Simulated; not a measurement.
A structure relaxed at PBE-D4/def2-SVP, charge 2, doublet:

Cartesian coordinates in Å:
```
Sn -0.198 1.039 3.737
Sn 2.704 -0.290 2.533
Sn -0.024 -2.275 2.944
Sn 3.031 0.540 -0.700
Sn -1.502 -2.771 -0.027
Sn -1.806 2.738 1.300
Sn -3.094 -0.306 1.461
Sn 1.450 3.014 0.785
Sn 1.742 -2.491 -0.541
Sn 0.152 -0.819 -2.988
Sn -2.750 0.508 -1.777
Sn -0.020 2.494 -2.188
O 0.592 -0.340 2.316
O -2.085 1.100 2.657
O 0.083 2.682 2.338
O 2.747 1.430 1.226
O 2.898 -1.171 0.586
O -1.901 -1.952 1.917
O 0.377 -2.999 0.961
O 1.861 2.200 -1.160
O 2.008 -0.847 -1.889
O -2.818 -1.204 -0.464
O -0.147 -2.420 -1.573
O -2.938 1.397 0.173
O -0.428 3.213 -0.202
O -0.632 0.552 -1.561
O 1.944 0.889 4.238
O -0.597 -0.947 4.605
O 2.131 -2.250 3.344
O -1.980 -0.669 -3.455
O 0.557 1.162 -3.823
O -2.174 2.468 -2.585
C 4.781 -0.282 3.171
C 5.023 -1.015 4.485
C -0.504 -4.152 3.930
C -1.970 -4.285 4.327
C 5.068 0.690 -1.406
C 5.671 -0.686 -1.677
C -2.581 -4.634 -0.224
C -4.017 -4.514 0.283
C -2.866 4.536 1.861
C -1.920 5.728 1.981
C -5.132 -0.475 2.163
C -5.759 0.895 2.407
C 2.538 4.873 0.980
C 3.938 4.776 0.379
C 2.792 -4.274 -1.161
C 1.830 -5.434 -1.406
C 0.748 -1.985 -4.721
C 0.173 -1.467 -6.035
C -4.826 0.518 -2.411
C -5.059 1.228 -3.740
C 0.458 4.378 -3.159
C 1.880 4.446 -3.702
H 2.436 1.642 4.621
H -1.358 -1.116 5.193
H 2.423 -2.458 4.253
H -2.481 -1.413 -3.840
H 1.336 1.338 -4.383
H -2.463 2.672 -3.496
H 5.330 -0.734 2.321
H 5.052 0.792 3.220
H 6.088 -0.931 4.789
H 4.415 -0.600 5.315
H 4.801 -2.099 4.401
H -0.186 -4.920 3.197
H 0.180 -4.214 4.800
H -2.158 -5.276 4.791
H -2.274 -3.521 5.072
H -2.648 -4.186 3.457
H 5.028 1.333 -2.308
H 5.608 1.253 -0.617
H 6.718 -0.583 -2.031
H 5.690 -1.318 -0.767
H 5.111 -1.236 -2.460
H -2.521 -4.903 -1.298
H -1.983 -5.378 0.341
H -4.549 -5.480 0.160
H -4.058 -4.253 1.359
H -4.591 -3.746 -0.273
H -3.641 4.672 1.081
H -3.378 4.289 2.813
H -2.487 6.636 2.272
H -1.140 5.564 2.751
H -1.411 5.950 1.021
H -5.658 -1.061 1.383
H -5.083 -1.099 3.078
H -6.804 0.781 2.760
H -5.210 1.469 3.182
H -5.786 1.511 1.486
H 1.904 5.635 0.483
H 2.546 5.101 2.065
H 4.476 5.738 0.503
H 4.547 3.991 0.872
H 3.911 4.552 -0.706
H 3.359 -3.980 -2.068
H 3.523 -4.480 -0.355
H 2.392 -6.336 -1.726
H 1.268 -5.705 -0.489
H 1.093 -5.204 -2.201
H 1.856 -1.968 -4.700
H 0.425 -3.020 -4.487
H 0.511 -2.096 -6.884
H -0.935 -1.475 -6.038
H 0.488 -0.426 -6.247
H -5.113 -0.553 -2.441
H -5.374 0.992 -1.573
H -6.122 1.146 -4.048
H -4.829 2.311 -3.676
H -4.450 0.793 -4.559
H -0.308 4.513 -3.949
H 0.261 5.136 -2.374
H 2.084 5.447 -4.137
H 2.635 4.263 -2.911
H 2.056 3.708 -4.510
```

(1) Give its formula.

(2) Summarise the bond lengths by kind (pairs closer than 1.2 times the sum of covalent radii, bridged metal pairs left out).

Results:

(1) C22H61O20Sn12²⁺.

(2) 54 × O–Sn 2.08 to 2.21 Å; 11 × C–Sn 2.16 to 2.17 Å; 11 × C–C 1.52 to 1.53 Å; 55 × C–H 1.11 Å; 6 × H–O 0.98 Å.

In the def2 sets Sn takes a core potential; there is no spin–orbit coupling. Single mean-field runs in def2-SVP are fitted with def2-universal-jkfit.

Run time: the PBE-D4/def2-SVP relaxation behind this (115 atoms in its input) needed 4.7 min on one NVIDIA H100 GPU, with 11 threads of AMD EPYC 7R13. Launch command: `dft run in.yaml --threads 11 --pin off --events-out ev --progress --plain --max-ram 110592MiB --backend cuda --devices 0, --max-vram 75GiB`. The host was shared, so the time is rough. The program was a development build.
